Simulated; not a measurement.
Species: a nucleus of charge 84.5 with 82 electrons. Configuration: [Hg] 6p2. Calculated with a radial shooting solver on a logarithmic mesh with Libxc functionals: scalar-relativistic Kohn-Sham, LDA (Slater exchange, Perdew-Wang correlation), spin-polarised, spherical densities, finite nucleus; open shells are filled with parallel spins first (spin-orbit coupling, left out, can overturn this in heavy ions); Fermi nuclear charge, rms radius 5.5628 fm.

Unscreened Slater integrals over Kohn-Sham orbitals (cm^-1). They are taken over the spin-up orbitals.

integral    value
F0(6p,6p)   84197
F2(6p,6p)   46369
F0(6p,6s)   91883
G1(6p,6s)   57780
F0(6p,5d)  102530
F2(6p,5d)   33859
G1(6p,5d)   12290
G3(6p,5d)   10872
F0(6p,5p)  105370
F2(6p,5p)   26882
G0(6p,5p)  4677.3
G2(6p,5p)  6370.6
F0(6s,6s)  103430
F0(6s,5d)  121740
G2(6s,5d)   24451
F0(6s,5p)  126420
G1(6s,5p)   10318
F0(5d,5d)  172990
F2(5d,5d)   90976
F4(5d,5d)   61138
F0(5d,5p)  191010
F2(5d,5p)   97668
G1(5d,5p)  120010
G3(5d,5p)   74991
F0(5p,5p)  217390
F2(5p,5p)  117250

Derived for the open shells (J is the average intra-shell exchange parameter used in DFT+U). 6p: J = F2/5 = 9274 cm^-1.

Timing: the calculation behind this took 0.23 s on one thread (processor not recorded).
